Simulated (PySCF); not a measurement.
# Field gradients at the hydrogen positions

Compound: C₇H₁₀.
Structure used (GFN2-xTB), in Å, numbered top down from 1:
```xyz
17
C7H10 angstrom
C     -1.991   -1.533    0.272
C     -0.882   -0.811    0.312
C      0.556   -1.124    0.648
C      0.899    0.365    0.397
C      1.885    0.637   -0.727
C     -0.560    0.592    0.054
C     -1.250    1.648   -0.346
H     -1.990   -2.583    0.511
H     -2.938   -1.099    0.001
H      0.719   -1.474    1.667
H      1.035   -1.815   -0.044
H      1.212    0.894    1.301
H      1.948    1.705   -0.925
H      2.876    0.275   -0.459
H      1.564    0.137   -1.639
H     -2.305    1.588   -0.554
H     -0.784    2.610   -0.478
```

Level: B3LYP/pcJ-1 (PySCF, non-relativistic); Q(2H) = 0.00286 b; rigid geometry, the same for H and D, with no vibrational averaging.

Task: Rank these positions by the coupling χzz of a deuteron there, largest first.
A. H14 (methyl hydrogen)
B. H12 (methine hydrogen)
C. H8 (vinylic hydrogen)

Result: C (220 kHz), A (204 kHz), B (196 kHz).

Task: Give the electric field gradient Vzz (the principal value of largest size), its asymmetry and the 2H coupling at each hydrogen.

Result: 
```csv
atom,bonded to,bond length (Å),Vzz (au),η,χzz (kHz)
H8,C1,1.077,0.3269,0.06,220
H9,C1,1.077,0.3282,0.06,221
H10,C3,1.089,0.3023,0.01,203
H11,C3,1.089,0.3007,0.01,202
H12,C4,1.093,0.2919,0.02,196
H13,C5,1.088,0.3043,0.03,204
H14,C5,1.089,0.3033,0.02,204
H15,C5,1.088,0.3011,0.03,202
H16,C7,1.077,0.3275,0.06,220
H17,C7,1.077,0.3269,0.06,220
```

Task: Give the 2H NMR doublet splittings at H10 for a magnetic field along the z, y and x axes of the gradient: 3χ/2, 3χ(1 + η)/4, 3χ(1 − η)/4.

Result: With |χ| = 203.1 kHz and η = 0.007: 305, 153 and 151 kHz, to first order and without motion.

Isolated species at its GFN2-xTB geometry, gas phase. GFN2-xTB bond lengths can be off by several hundredths of an ångström, more for odd bonds, and the gradients follow them. The small basis limits the accuracy of the gradients.

Timing: the B3LYP/pcJ-1 indirect spin-spin coupling run behind this (17 atoms in its input) took 1.8 min of wall time on one thread (processor not recorded).
